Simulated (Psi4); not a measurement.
C4H16Al2N2, singlet, at a GFN2-xTB geometry (such geometries of metal compounds can be far from the true shape); Psi4 with B3LYP/STO-3G.

The Psi4 input:
```
memory 2 GB

molecule mol {
0 1
  Al    1.419994   -0.022613   -0.000459
  Al   -1.419994    0.022614    0.001247
  N     0.021838    1.370920    0.008562
  H     0.031255    1.992690   -0.797275
  H     0.031991    1.977680    0.825875
  C     2.299819   -0.034306    1.783849
  H     2.934029   -0.915617    1.921278
  H     1.603138   -0.022114    2.628962
  H     2.961775    0.826718    1.919014
  C     2.272138   -0.038518   -1.797930
  H     2.903808   -0.920217   -1.944207
  H     2.931556    0.822237   -1.946470
  H     1.560884   -0.028274   -2.630797
  N    -0.021825   -1.370893    0.012124
  H    -0.032243   -1.994739   -0.792095
  H    -0.030962   -1.975544    0.831010
  C    -2.297601    0.038909    1.786610
  H    -2.959387   -0.821763    1.924817
  H    -2.931641    0.920573    1.922554
  H    -1.599871    0.028895    2.630885
  C    -2.274369    0.033886   -1.795199
  H    -2.933971   -0.827248   -1.940701
  H    -1.564151    0.021493   -2.628920
  H    -2.906223    0.915206   -1.942964
}

set basis sto-3g
set reference rks
set e_convergence 1e-4

energy('b3lyp')
print_variables()
```

Output, abridged:

```
   => Loading Basis Set <=

    Name: STO-3G
    Role: ORBITAL
    Keyword: BASIS

         ---------------------------------------------------------
                                   SCF
               by Justin Turney, Rob Parrish, Andy Simmonett
                          and Daniel G. A. Smith
                              RKS Reference
         ---------------------------------------------------------

  ==> Geometry <==

    Molecular point group: c1
    Full point group: C1

    Geometry (in Angstrom), charge = 0, multiplicity = 1:

       Center              X                  Y                   Z               Mass
    ------------   -----------------  -----------------  -----------------  -----------------
         AL           1.419993911439    -0.022613225038    -0.000593886047    26.981538530000
         AL          -1.419994088561     0.022613774962     0.001112113953    26.981538530000
         N            0.021837911439     1.370919774962     0.008427113953    14.003074004430
         H            0.031254911439     1.992689774962    -0.797409886047     1.007825032230
         H            0.031990911439     1.977679774962     0.825740113953     1.007825032230
         C            2.299818911439    -0.034306225038     1.783714113953    12.000000000000
         H            2.934028911439    -0.915617225038     1.921143113953     1.007825032230
         H            1.603137911439    -0.022114225038     2.628827113953     1.007825032230
         H            2.961774911439     0.826717774962     1.918879113953     1.007825032230
         C            2.272137911439    -0.038518225038    -1.798064886047    12.000000000000
         H            2.903807911439    -0.920217225038    -1.944341886047     1.007825032230
         H            2.931555911439     0.822236774962    -1.946604886047     1.007825032230
         H            1.560883911439    -0.028274225038    -2.630931886047     1.007825032230
         N           -0.021825088561    -1.370893225038     0.011989113953    14.003074004430
         H           -0.032243088561    -1.994739225038    -0.792229886047     1.007825032230
         H           -0.030962088561    -1.975544225038     0.830875113953     1.007825032230
         C           -2.297601088561     0.038908774962     1.786475113953    12.000000000000
         H           -2.959387088561    -0.821763225038     1.924682113953     1.007825032230
         H           -2.931641088561     0.920572774962     1.922419113953     1.007825032230
         H           -1.599871088561     0.028894774962     2.630750113953     1.007825032230
         C           -2.274369088561     0.033885774962    -1.795333886047    12.000000000000
         H           -2.933971088561    -0.827248225038    -1.940835886047     1.007825032230
         H           -1.564151088561     0.021492774962    -2.629054886047     1.007825032230
         H           -2.906223088561     0.915205774962    -1.943098886047     1.007825032230

  Running in c1 symmetry.

  Rotational constants: A =      0.05828  B =      0.03281  C =      0.02578 [cm^-1]
  Rotational constants: A =   1747.06622  B =    983.48593  C =    772.96571 [MHz]
  Nuclear repulsion =  546.266102933976299

  Charge       = 0
  Multiplicity = 1
  Electrons    = 80
  Nalpha       = 40
  Nbeta        = 40

  ==> Algorithm <==

  SCF Algorithm Type is DF.
  DIIS enabled.
  MOM disabled.
  Fractional occupation disabled.
  Guess Type is SAD.
  Energy threshold   = 1.00e-04
  Density threshold  = 1.00e-06
  Integral threshold = 1.00e-12

  ==> Primary Basis <==

  Basis Set: STO-3G
    Blend: STO-3G
    Number of shells: 44
    Number of basis functions: 64
    Number of Cartesian functions: 64
    Spherical Harmonics?: true
    Max angular momentum: 1

  ==> DFT Potential <==

   => LibXC <=

    Version 7.1.2
    S. Lehtola, C. Steigemann, M. J. T. Oliveira, and M. A. L. Marques,  SoftwareX 7, 1–5 (2018) (10.1016/j.softx.2017.11.002)

   => Composite Functional: B3LYP <=

    B3LYP Hyb-GGA Exchange-Correlation Functional

    P. J. Stephens, F. J. Devlin, C. F. Chabalowski, and M. J. Frisch,  J. Phys. Chem. 98, 11623 (1994) (10.1021/j100096a001)

    Deriv               =              1
    GGA                 =           TRUE
    Meta                =          FALSE

    Exchange Hybrid     =           TRUE
    MP2 Hybrid          =          FALSE

   => Exchange Functionals <=

    0.0800   Slater exchange
    0.7200         Becke 88

   => Exact (HF) Exchange <=

    0.2000               HF

   => Correlation Functionals <=

    0.1900   Vosko, Wilk & Nusair (VWN5_RPA)
    0.8100   Lee, Yang & Parr

   => LibXC Density Thresholds  <==

    XC_HYB_GGA_XC_B3LYP:  1.00E-15

   => Molecular Quadrature <=

    Radial Scheme          =       TREUTLER
    Pruning Scheme         =           NONE
    Nuclear Scheme         =       TREUTLER

    Blocking Scheme        =         OCTREE
    BS radius alpha        =              1
    Pruning alpha          =              1
    Radial Points          =             75
    Spherical Points       =            302
    Total Points           =         502570
    Total Blocks           =           3706
    Max Points             =            256
    Max Functions          =             59
    Weights Tolerance      =       1.00E-15

   => Loading Basis Set <=

    Name: (STO-3G AUX)
    Role: JKFIT
    Keyword: DF_BASIS_SCF

  ==> Integral Setup <==

  SCF_SUBTYPE=INCORE selected. In-core MEM_DF algorithm will be used.
  Using in-core AOs.

  ==> MemDFJK: Density-Fitted J/K Matrices <==

    J tasked:                   Yes
    K tasked:                   Yes
    wK tasked:                   No
    Algorithm:                 Core
    Schwarz Cutoff:           1E-12
    Mask sparsity (%):       2.7344
    Fitting Condition:        1E-10

   => Auxiliary Basis Set <=

  Basis Set: (STO-3G AUX)
    Blend: DEF2-UNIVERSAL-JKFIT
    Number of shells: 322
    Number of basis functions: 998
    Number of Cartesian functions: 1172
    Spherical Harmonics?: true
    Max angular momentum: 4

  Minimum eigenvalue in the overlap matrix is 2.3235244057E-01.
  Reciprocal condition number of the overlap matrix is 9.8387159421E-02.
    Using symmetric orthogonalization.

  ==> Pre-Iterations <==

  SCF Guess: Superposition of Atomic Densities via on-the-fly atomic UHF (no occupation information).

   -------------------------
    Irrep   Nso     Nmo
   -------------------------
     A         64      64
   -------------------------
    Total      64      64
   -------------------------

  ==> Iterations <==

                           Total Energy        Delta E     RMS |[F,P]|

   @DF-RKS iter SAD:  -742.05795859035334   -7.42058e+02   0.00000e+00
   @DF-RKS iter   1:  -747.45052086462579   -5.39256e+00   5.96951e-03 DIIS/ADIIS
   @DF-RKS iter   2:  -747.46867122087554   -1.81504e-02   5.50276e-03 DIIS/ADIIS
   @DF-RKS iter   3:  -747.54299604417884   -7.43248e-02   4.04694e-04 DIIS/ADIIS
   @DF-RKS iter   4:  -747.54335878618576   -3.62742e-04   1.49541e-04 DIIS/ADIIS
   @DF-RKS iter   5:  -747.54341358501711   -5.47988e-05   2.82541e-05 DIIS
   @DF-RKS iter   6:  -747.54341563605749   -2.05104e-06   2.01991e-06 DIIS
   @DF-RKS iter   7:  -747.54341564968274   -1.36253e-08   7.40165e-08 DIIS
  Energy and wave function converged.

  ==> Post-Iterations <==

   Electrons on quadrature grid:
      Ntotal   =   79.9999835056 ; deviation = -1.649e-05

    Orbital Energies [Eh]
    ---------------------

    Doubly Occupied:

[...]
      40A     -0.174734

    Virtual:

[...]
    Final Occupation by Irrep:
              A
    DOCC [    40 ]
    NA   [    40 ]
    NB   [    40 ]

  @DF-RKS Final Energy:  -747.54341564968274

   => Energetics <=

    Nuclear Repulsion Energy =            546.2661029339762990
    One-Electron Energy =               -2120.7522795063996455
    Two-Electron Energy =                 890.8923348387930901
    DFT Exchange-Correlation Energy =     -63.9495739160525289
    Empirical Dispersion Energy =           0.0000000000000000
    VV10 Nonlocal Energy =                  0.0000000000000000
    Total Energy =                       -747.5434156496827427

Computation Completed

Properties will be evaluated at   0.000000,   0.000000,   0.000000 [a0]

Properties computed using the SCF density matrix

 Multipole Moments:

 ------------------------------------------------------------------------------------
     Multipole            Electronic (a.u.)      Nuclear  (a.u.)        Total (a.u.)
 ------------------------------------------------------------------------------------

 L = 1.  Multiply by 2.5417464519 to convert [e a0] to [Debye]
 Dipole X            :          0.0000191           -0.0000134            0.0000057
 Dipole Y            :          0.0000437           -0.0000265            0.0000172
 Dipole Z            :          0.0341333           -0.0204069            0.0137264
 Magnitude           :                                                    0.0137264

 ------------------------------------------------------------------------------------

  Variable Map:
  ----------------------------------------------------------------------------
[...]
  Array Variable Map:
  ----------------------------------------------------------------------------
[...]
[...]
```
